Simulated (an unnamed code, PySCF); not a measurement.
C2H5O (SMILES C[CH]O), doublet, at a GFN2-xTB geometry. Base run: CASSCF(7,5)/cc-pVDZ run with PySCF.

Here is a job for PySCF.
```python
from pyscf import gto, scf, mcscf
import numpy

mol = gto.Mole()
mol.atom = '''
    C     1.193090   -0.369288   -0.015504
    C    -0.009327    0.480457   -0.155508
    O    -1.205830   -0.086200    0.224876
    H    -1.930074    0.518022    0.038963
    H    -0.038985    1.281061   -0.877839
    H     2.076997    0.248793    0.134788
    H     1.065347   -1.035117    0.834592
    H     1.370775   -0.990167   -0.903437
'''
mol.basis = 'cc-pvdz'
mol.charge = 0
mol.spin = 1
mol.verbose = 4
mol.build()

mf = scf.ROHF(mol)
mf.kernel()
mc = mcscf.CASSCF(mf, 5, 7)
mc.fix_spin_(ss=0.75)
mc.kernel()
occ = numpy.linalg.eigvalsh(mc.fcisolver.make_rdm1(mc.ci, mc.ncas, mc.nelecas))[::-1]
ss = mc.fcisolver.spin_square(mc.ci, mc.ncas, mc.nelecas)[0]
print('natural occupations', occ.round(4), ' <S^2>', round(ss, 4))
```

Programs used: unnamed code, PySCF; a row that names a program was run with it.

Each row names what was changed in the base input (with any setting that the change needs).

```
change                                            ΔE vs base (mEh)                           natural occupations  <S^2> of the state
------------------------------------------------  ----------------  --------------------------------------------  ------------------
base                                                         0.000                      2.00 2.00 1.98 1.00 0.02                0.75
orbitals = fixed (CASCI); correction = SC-NEVPT2        (withheld)                      2.00 2.00 2.00 1.00 0.00                0.75
active space = 9 electrons, 9 orbitals                     -49.031  1.98 1.98 1.98 1.98 1.00 0.02 0.02 0.02 0.02                0.75
solver = newton                                              0.000                      2.00 2.00 1.98 1.00 0.02                0.75
code = unnamed                                           (withheld)                                             -                   -
active space = 5 electrons, 6 orbitals                     -19.603                 1.98 1.98 1.00 0.02 0.02 0.00                0.75
state_average = 2 states                                    26.092                                             -                   -
fix_spin_ = off                                              0.000                      2.00 2.00 1.98 1.00 0.02                0.75
conv_tol = 1e-5                                              0.000                      2.00 2.00 1.98 1.00 0.02                0.75
orbitals = fixed (CASCI)                                (withheld)                      2.00 2.00 2.00 1.00 0.00                0.75
active space = 7 electrons, 8 orbitals                     -40.504       1.98 1.98 1.97 1.00 0.02 0.02 0.02 0.01                0.75
```

Problem. What belongs in the gaps?

Solution. 
- orbitals = fixed (CASCI); correction = SC-NEVPT2, ΔE vs base (mEh): -433.6
- code = unnamed, ΔE vs base (mEh): -4.776
- orbitals = fixed (CASCI), ΔE vs base (mEh): 23.171

Active orbitals are taken around the Fermi level unless the row says otherwise; CASSCF can end in different local minima, and two programs can end on different orbitals. State-averaged rows give the lowest state.

Open shells are given as the SCF converged; they aren't shown to be the lowest states, and a large step between rows can be another state.
